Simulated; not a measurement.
Reaction (redistribution): `C[CH2][Zn][SH]` + `F[SiH](F)[GeH3]` → `C[CH2][Zn][F]` + `F[SiH](S)[GeH3]`

Computed with an electronic-structure code on PBE0-D4/def2-TZVP structures; ΔE is electronic, products minus reactants. CCSD(T)/CBS is the MP2 limit (def2-TZVPP, def2-QZVPP) plus CCSD(T) − MP2 in def2-TZVPP, frozen cores. DFT in def2-TZVPP. For Ge outer-core shells are correlated without core-valence functions, which leaves a few kJ/mol of doubt a bond. Scalar relativity is left out up to krypton. One conformer a species, not always the lowest.

Question: Is it downhill or uphill in electronic energy at CCSD(T)/CBS, and by how much? (An estimate is asked.)

Answer: The calculation gave: Uphill: ΔE = +89.8 kJ/mol.

Question: What do these levels give: PBE-D4, r2SCAN-D4, PBE0-D4, ωB97X-V, PBE, r2SCAN, PBE0, HF/def2-TZVPP, CCSD/def2-TZVPP, CCSD(T)/def2-TZVPP, MP2/CBS(def2), CCSD/CBS(def2)? (Best estimate.)

Answer: the program gave: PBE-D4 75.6, r2SCAN-D4 86.3, PBE0-D4 84.8, ωB97X-V 86.2, PBE 78.1, r2SCAN 86.8, PBE0 87.0, HF/def2-TZVPP 109.2, CCSD/def2-TZVPP 94.5, CCSD(T)/def2-TZVPP 92.0, MP2/CBS(def2) 89.0, CCSD/CBS(def2) 92.3 kJ/mol.

Largest T1 diagnostic among the species: 0.015.

From PBE to PBE0 (25 % exact exchange), in def2-TZVPP and without D4, ΔE moves by +8.9 kJ/mol. The D4 term adds −4.3 kJ/mol with B3LYP and −2.2 kJ/mol with PBE0; it sums over pairs of atoms, weighted by their polarisabilities, and B3LYP, whose exchange is more repulsive, gets the larger term. In def2-TZVPP, CCSD(T) changes the Hartree–Fock value by −17.2 kJ/mol (the triples alone add −2.5 kJ/mol) and MP2 by −18.0 kJ/mol.

B3LYP here is the variant with VWN-RPA as its local correlation; programs differ in this.

Wall-clock times of runs on species here (8 to 10 atoms): PBE-D4/def2-TZVPP single point (4 runs), 1 to 6 s each; r2SCAN-D4/def2-TZVPP single point (4 runs), 1.7 to 9.5 s each; PBE0-D4/def2-TZVP relaxation (4 runs), 8.5 to 52 s each; PBE0-D4/def2-TZVP vibrational analysis (3 runs), 43 s to 7.7 min each. They ran on 2 to 4 threads of Arm Neoverse V1 or Intel Xeon Platinum 8581C (where recorded). Some hosts were shared with other jobs. The program was a development build.
